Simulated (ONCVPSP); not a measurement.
**Pseudopotential generation for Am (Z = 95): ONCV, revPBE, scalar-relativistic.**

Input for ONCVPSP 4.0.1:

```
# ATOM AND REFERENCE CONFIGURATION
# atsym  z   nc   nv     iexc    psfile
  Am 95.00   12    5  -102130      upf
#
#   n    l    f
    1    0    2.00
    2    0    2.00
    2    1    6.00
    3    0    2.00
    3    1    6.00
    3    2   10.00
    4    0    2.00
    4    1    6.00
    4    2   10.00
    4    3   14.00
    5    0    2.00
    5    1    6.00
    5    2   10.00
    5    3    7.00
    6    0    2.00
    6    1    6.00
    7    0    2.00
#
# PSEUDOPOTENTIAL AND OPTIMIZATION
# lmax
    3
#
#   l,   rc,      ep,       ncon, nbas, qcut
    0    2.15    0.00    5    9    5.30
    1    2.35    0.00    3    6    5.50
    2    1.30    0.00    4    8   12.50
    3    1.20    0.00    3    7   10.30
#
# LOCAL POTENTIAL
# lloc, lpopt,  rc(5),   dvloc0
    2    5    1.30    0.00
#
# VANDERBILT-KLEINMAN-BYLANDER PROJECTORs
# l, nproj, debl
    0    2    2.90
    1    3    3.00
    2    0    0.70
    3    3    2.50
#
# MODEL CORE CHARGE
# icmod, fcfact, rcfact
    1    0.70    0.00
#
# LOG DERIVATIVE ANALYSIS
# epsh1, epsh2, depsh
   -6.00    5.00    0.04
#
# OUTPUT GRID
# rlmax, drl
    6.00    0.01
#
# TEST CONFIGURATIONS
# ncnf
    4
# nvcnf
#   n    l    f
    5
    5    2   10.00
    5    3    7.00
    6    0    2.00
    6    1    6.00
    7    0    1.00
#
    5
    5    2   10.00
    5    3    7.00
    6    0    2.00
    6    1    6.00
    7    0    0.00
#
    5
    5    2   10.00
    5    3    6.00
    6    0    2.00
    6    1    6.00
    7    0    0.00
#
    6
    5    2   10.00
    5    3    7.00
    6    0    2.00
    6    1    6.00
    7    0    0.00
    7    1    1.00
#
```

Command:

```bash
oncvpsp.x < Am.dat > Am.out
```

The program printed (shortened: citation, most of the input echo, consistency checks and plot data are left out):

```
ONCVPSP  (Optimized Norm-Conservinng Vanderbilt PSeudopotential)
scalar-relativistic version 4.0.1

test_data: rc < rc(lloc) for l = 3.  Not allowed.
ERROR: test_data found   1 ERROR; stopping
```

The run stopped because the input breaks a rule of the program: no channel may have a smaller radius than the local channel.

The run took about 0.01 s on one core of a shared server CPU.
